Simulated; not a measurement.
Results at the PBE0-D4/def2-TZVP geometry: LUMO energy (PBE/def2-TZVPP) -1.27 eV; size of the dipole moment (B3LYP/def2-TZVPP) 3.73 D; HOMO–LUMO gap (PBE/def2-TZVPP) 5.22 eV.

Each molecule was computed in one conformer, which needn't be the lowest.

(1) Which molecule gave them?
A. `C[O][GaH][OH]`
B. `[SH][GaH][SH]`
C. `C[O][Ga]([CH3])[F]`
D. `[CH3][GaH][O]CF`

Answers

(1) C. The others give `C[O][GaH][OH]`: -1.30, 1.59, 4.97; `[CH3][GaH][O]CF`: -1.82, 1.86, 4.58; `[SH][GaH][SH]`: -1.94, 0.57, 4.46.

B3LYP here is the variant with VWN-RPA as its local correlation; programs differ in this.

Wall times of runs on species here: PBE0-D4/def2-TZVP vibrational analysis (3 runs), 88 s to 2.4 min each. They ran on 2 threads of AMD EPYC 7R13 (where recorded), plus one NVIDIA H100 GPU for 2 of the runs. Some shared hosts and GPUs; development build.
